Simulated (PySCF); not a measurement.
Cost against size for one kind of job: GIAO PBE0/pcSseg-1 NMR shielding, non-relativistic, gas phase (PySCF 2.14.0, density-fitted response routines); work: shieldings, charges and field gradients. Hardware: one thread of an Arm Neoverse N1, no GPU (shared host). The host was shared with other jobs, so the times are rough.

```json
{"species (SMILES)": "N[SiH2][Se][SiH3]", "atoms": "11", "electrons": "76", "basis functions": "141", "SCF cycles": "11", "wall time": "23 s"}
{"species (SMILES)": "C#[C][Al]([CH3])[CH]=C", "atoms": "13", "electrons": "50", "basis functions": "144", "SCF cycles": "14", "wall time": "?"}
{"species (SMILES)": "C[Si@](O)(S)C[SiH3]", "atoms": "16", "electrons": "74", "basis functions": "173", "SCF cycles": "13", "wall time": "43 s"}
{"species (SMILES)": "C#CC(=C=CC(=O)O)C=O", "atoms": "14", "electrons": "70", "basis functions": "190", "SCF cycles": "16", "wall time": "49 s"}
{"species (SMILES)": "C=C(CC#N)[B@H-]([NH3+])P", "atoms": "18", "electrons": "68", "basis functions": "193", "SCF cycles": "14", "wall time": "59 s"}
{"species (SMILES)": "CC#[N+][B@H-](O)CB(O)O", "atoms": "18", "electrons": "68", "basis functions": "198", "SCF cycles": "15", "wall time": "56 s"}
{"species (SMILES)": "C[SiH2]B(C)NC(C)C", "atoms": "24", "electrons": "72", "basis functions": "223", "SCF cycles": "14", "wall time": "77 s"}
{"species (SMILES)": "CCB[Si](C)(C)NC", "atoms": "24", "electrons": "72", "basis functions": "223", "SCF cycles": "14", "wall time": "98 s"}
{"species (SMILES)": "CS[SiH2]C([SiH3])([SiH3])C=O", "atoms": "20", "electrons": "96", "basis functions": "224", "SCF cycles": "14", "wall time": "96 s"}
{"species (SMILES)": "C[SiH2]C(=O)[C@@H]([SiH3])C[SiH3]", "atoms": "22", "electrons": "88", "basis functions": "227", "SCF cycles": "14", "wall time": "85 s"}
```

Task: Estimate the withheld figures.

Result: `C#[C][Al]([CH3])[CH]=C`: 23 s.
